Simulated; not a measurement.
Calculated with an electronic-structure code (gas phase, PBE0-D4/def2-TZVP geometries, no zero-point term in ΔE). CCSD(T)/CBS adds triple-zeta CCSD(T) − MP2 to the extrapolated MP2 energy (def2 sets, frozen cores). Functionals use def2-TZVPP. B3LYP here is the variant with VWN-RPA as its local correlation; programs differ in this. For Ge, Se outer-core shells are correlated without core-valence functions, which leaves a few kJ/mol of doubt a bond. Scalar relativity is left out up to krypton. One conformer a species, not always the lowest.

Consider the redistribution: `[F][Ge]([F])([F])[SH]` + `C=C([SiH3])[SeH]` → `[F][Ge]([F])([F])[SeH]` + `C=C([SiH3])S`.

`[F][Ge]([F])([F])[SH]`:

Z-matrix (Å, degrees):
```
Ge
F 1 1.705
F 1 1.708 2 107.2
F 1 1.708 2 107.3 3 111.8
S 1 2.166 2 109.4 3 -124.1
H 5 1.346 1 91.5 2 -178.8
```

`C=C([SiH3])[SeH]`:

Z-matrix (Å, degrees):
```
Si
C 1 1.863
H 1 1.487 2 109.4
H 1 1.486 2 110.2 3 -118.8
H 1 1.486 2 109.1 3 120.2
Se 2 1.908 1 117.4 3 56.8
C 2 1.332 1 122.7 3 -127.1
H 6 1.469 2 95.4 1 -22.5
H 7 1.085 2 120.4 1 0.5
H 7 1.087 2 123.1 1 -179.3
```

`[F][Ge]([F])([F])[SeH]`:

Z-matrix (Å, degrees):
```
Ge
F 1 1.709
F 1 1.708 2 106.9
F 1 1.709 2 104.4 3 -113.0
Se 1 2.300 2 114.3 3 121.2
H 5 1.471 1 89.8 2 59.9
```

`C=C([SiH3])S`:

Cartesian coordinates in Å:
```
C 1.397 -0.063 0.293
C 0.185 0.346 -0.085
Si -1.282 -0.815 0.035
S -0.183 1.940 -0.712
H 1.548 -1.067 0.673
H 2.275 0.576 0.241
H -1.890 -1.019 -1.305
H -2.317 -0.246 0.936
H -0.791 -2.108 0.574
H 1.058 2.456 -0.650
```

Task: Is it downhill or uphill in electronic energy at CCSD(T)/CBS, and by how much? (Estimate.)

Result: The calculation gave: Downhill: ΔE = -0.05 eV.

Task: What do these levels give: PBE-D4, PBE0-D4, ωB97X-V, PBE, PBE0, B3LYP, HF/def2-TZVPP, MP2/def2-TZVPP, MP2/def2-QZVPP, HF/CBS(def2), MP2/CBS(def2), CCSD/CBS(def2)? (An estimate is asked.)

Result: Computed: PBE-D4 -0.10, PBE0-D4 -0.09, ωB97X-V -0.07, PBE -0.11, PBE0 -0.10, B3LYP -0.10, HF/def2-TZVPP -0.06, MP2/def2-TZVPP -0.01, MP2/def2-QZVPP -0.03, HF/CBS(def2) -0.06, MP2/CBS(def2) -0.05, CCSD/CBS(def2) -0.05 eV.

Largest T1 diagnostic among the species: 0.012.

In def2-TZVPP, CCSD(T) changes the Hartree–Fock value by +0.04 eV (the triples alone add +0.00 eV) and MP2 changes it by +0.05 eV.

Wall-clock times of runs on species here (6 to 10 atoms): PBE-D4/def2-TZVPP single point (4 runs), 1.4 to 3.5 s each; PBE0-D4/def2-TZVPP single point (4 runs), 1.9 to 6 s each; wB97X-V/def2-TZVPP single point (4 runs), 4.7 to 11 s each; PBE0-D4/def2-TZVP relaxation (4 runs), 14 to 40 s each; PBE0-D4/def2-TZVP vibrational analysis (3 runs), 54 s to 2.9 min each; CCSD(T)/def2-TZVPP single point (4 runs), 76 s to 2.9 min each. They ran on 2 to 4 threads of Arm Neoverse V1 or Arm Neoverse V2. The hosts were shared, and the program was a development build.
